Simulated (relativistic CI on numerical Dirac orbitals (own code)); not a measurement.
# Line list: Forbidden lines, Fm13+

Calculated at this level of theory: Dirac-Coulomb-Breit CI, separate exchange-only KLI orbitals for each configuration, model QED, unscaled Slater integrals (own radial code, finite nucleus).

Configuration list (outside the closed core [Xe] 4f14 5d10 6s2): 5f⁵6p², 5f⁶7s. The list is cut by size and lacks configurations that can hold low levels.

```tsv
λ vac (Å)	Lower	Upper	Type	A (s⁻¹)	gf	Branching (%)
1723.2	5f⁵6p² ⁶H°5/2 [1]	5f⁵6p² ⁴H°7/2 [24]	M1	4.60e+01	1.64e-07	9.4
1893.4	5f⁵6p² ⁶H°5/2 [1]	5f⁵6p² ⁴G°7/2 [20]	M1	2.05e+01	8.81e-08	5.1
2161.0	5f⁵6p² ⁶H°5/2 [1]	5f⁵6p² ⁴F°3/2 [15]	M1	4.58e+01	1.28e-07	9.1
2247.6	5f⁵6p² ⁶H°7/2 [2]	5f⁵6p² ⁴H°7/2 [24]	M1	6.63e+01	4.02e-07	13.6
2430.4	5f⁵6p² ⁶H°5/2 [1]	5f⁵6p² ⁶F°5/2 [12]	M1	9.21e+01	4.90e-07	15.0
2546.2	5f⁵6p² ⁶H°7/2 [2]	5f⁵6p² ⁴G°7/2 [20]	M1	2.31e+01	1.80e-07	5.7
2596.7	5f⁵6p² ⁶F°5/2 [3]	5f⁵6p² ⁴H°7/2 [24]	M1	2.48e+02	2.01e-06	50.8
2897.8	5f⁵6p² ⁶H°9/2 [6]	5f⁵6p² ⁴H°7/2 [24]	M1	8.19e+01	8.25e-07	16.8
2991.5	5f⁵6p² ⁶H°7/2 [2]	5f⁵6p² ⁴P°5/2 [17]	M1	5.12e+01	4.12e-07	11.6
3003.6	5f⁵6p² ⁶F°5/2 [3]	5f⁵6p² ⁴G°7/2 [20]	M1	9.12e+00	9.87e-08	2.3
3050.2	5f⁵6p² ⁶H°7/2 [2]	5f⁵6p² ⁴I°9/2 [16]	M1	4.22e+02	5.89e-06	82.1
3085.0	5f⁵6p² ⁶F°3/2 [4]	5f⁵6p² ⁶P°3/2 [22]	M1	7.24e+01	4.13e-07	71.9
3127.9	5f⁵6p² ⁶F°3/2 [4]	5f⁵6p² ⁴D°1/2 [21]	M1	3.93e+02	1.15e-06	80.9
3358.3	5f⁵6p² ⁶F°1/2 [5]	5f⁵6p² ⁴D°1/2 [21]	M1	9.13e+01	3.09e-07	18.8
3413.9	5f⁵6p² ⁶H°9/2 [6]	5f⁵6p² ⁴G°7/2 [20]	M1	1.80e+02	2.52e-06	44.7
3622.5	5f⁵6p² ⁶H°7/2 [2]	5f⁵6p² ⁶F°5/2 [12]	M1	2.04e+02	2.40e-06	33.2
3643.5	5f⁵6p² ⁶F°5/2 [3]	5f⁵6p² ⁴P°5/2 [17]	M1	3.64e+02	4.35e-06	82.3
3965.5	5f⁵6p² ⁶F°3/2 [4]	5f⁵6p² ⁴F°3/2 [15]	M1	1.38e+02	1.30e-06	27.4
4014.0	5f⁵6p² ⁶H°7/2 [2]	5f⁵6p² ⁶F°9/2 [11]	M1	7.11e+00	1.72e-07	22.7
4098.2	5f⁵6p² ⁶H°9/2 [6]	5f⁵6p² ⁴K°11/2 [19]	M1	1.50e+02	4.54e-06	63.4
4343.2	5f⁵6p² ⁶F°1/2 [5]	5f⁵6p² ⁴F°3/2 [15]	M1	2.99e+02	3.38e-06	59.5
4385.7	5f⁵6p² ⁶H°9/2 [6]	5f⁵6p² ⁴I°9/2 [16]	M1	7.65e+01	2.20e-06	14.9
4489.1	5f⁵6p² ⁶F°7/2 [8]	5f⁵6p² ⁴G°7/2 [20]	M1	1.05e+02	2.54e-06	26.1
4624.5	5f⁵6p² ⁶F°5/2 [3]	5f⁵6p² ⁶F°5/2 [12]	M1	9.06e+01	1.74e-06	14.8
4723.8	5f⁵6p² ⁶H°9/2 [6]	5f⁵6p² ⁶F°11/2 [13]	M1	6.81e+01	2.73e-06	82.1
4727.5	5f⁵6p² ⁴M°15/2 [9]	5f⁵6p² ⁴M°17/2 [23]	M1	1.82e+02	1.10e-05	96.5
4748.9	5f⁵6p² ⁶H°5/2 [1]	5f⁵6p² ⁶F°3/2 [4]	M1	8.07e+01	1.09e-06	99.7
4978.2	5f⁵6p² ⁶F°3/2 [4]	5f⁵6p² ⁶F°5/2 [12]	M1	2.06e+02	4.60e-06	33.7
5122.6	5f⁵6p² ⁶H°5/2 [1]	5f⁵6p² ⁶F°5/2 [3]	M1	1.66e+02	3.93e-06	99.0
5605.6	5f⁵6p² ⁶H°11/2 [7]	5f⁵6p² ⁴K°11/2 [19]	M1	8.11e+01	4.58e-06	34.2
5647.9	5f⁵6p² ⁶H°11/2 [7]	5f⁵6p² ⁴L°13/2 [18]	M1	8.77e+01	5.87e-06	49.0
5882.7	5f⁵6p² ⁶H°7/2 [2]	5f⁵6p² ⁶F°7/2 [8]	M1	3.27e+01	1.36e-06	30.2
6086.7	5f⁵6p² ⁶F°7/2 [8]	5f⁵6p² ⁴P°5/2 [17]	M1	2.24e+01	7.46e-07	5.1
6845.7	5f⁵6p² ⁶H°11/2 [7]	5f⁵6p² ⁶F°11/2 [13]	M1	8.73e+00	7.36e-07	10.5
6962.8	5f⁵6p² ⁶F°9/2 [11]	5f⁵6p² ⁴G°7/2 [20]	M1	1.78e+01	1.03e-06	4.4
7310.1	5f⁵6p² ⁶H°13/2 [10]	5f⁵6p² ⁴L°13/2 [18]	M1	8.97e+01	1.01e-05	50.1
7385.7	5f⁵6p² ⁶H°5/2 [1]	5f⁵6p² ⁶H°7/2 [2]	M1	1.61e+02	1.05e-05	100.0
7507.6	5f⁵6p² ⁴M°15/2 [9]	5f⁵6p² ⁶H°15/2 [14]	M1	1.14e+02	1.54e-05	82.6
8456.7	5f⁵6p² ⁶H°13/2 [10]	5f⁵6p² ⁶H°15/2 [14]	M1	2.41e+01	4.13e-06	17.4
8569.4	5f⁵6p² ⁶F°5/2 [12]	5f⁵6p² ⁴G°7/2 [20]	M1	4.61e+01	4.06e-06	11.4
9076.7	5f⁵6p² ⁶F°5/2 [3]	5f⁵6p² ⁶F°7/2 [8]	M1	6.71e+01	6.63e-06	62.1
9428.1	5f⁵6p² ⁶F°7/2 [8]	5f⁵6p² ⁶F°5/2 [12]	M1	1.95e+01	1.56e-06	3.2
10016.9	5f⁵6p² ⁶H°7/2 [2]	5f⁵6p² ⁶H°9/2 [6]	M1	8.29e+01	1.25e-05	100.0
12636.0	5f⁵6p² ⁶F°7/2 [8]	5f⁵6p² ⁶F°9/2 [11]	M1	2.09e+01	5.00e-06	66.7
15239.4	5f⁵6p² ⁶H°9/2 [6]	5f⁵6p² ⁶H°11/2 [7]	M1	2.05e+01	8.55e-06	100.0
```

Terms are leading LS components. Brackets give the number of a level in order of energy, since labels repeat. The list gives strong lines, with weight on those to low levels, among the lowest 200 of 3434 levels, so that lines to higher ones, which can be the strongest, are missing. Levels whose partners in the same complex of configurations lie outside the list can be far off, and so can their lines. Rates are taken at the computed energies, electric ones in the length gauge.

At this charge energies of transitions that change n are usually good to better than 1 %, and those within a shell (Δn = 0) to a few per cent. Terms inside the open d or f shell come out 10 to 20 % too wide with unscaled integrals. Levels and lines within the n = 5 or 6 shells can be off by up to 10 % or somewhat more, and those that change n by about 2 %, since core polarisation is missing.

LS names give the leading component of a level, which can be under half, so a name can repeat, a term be missing and a line seem to break the LS rules.

Cost: the run behind this took 7.2 s on one thread (processor not recorded).
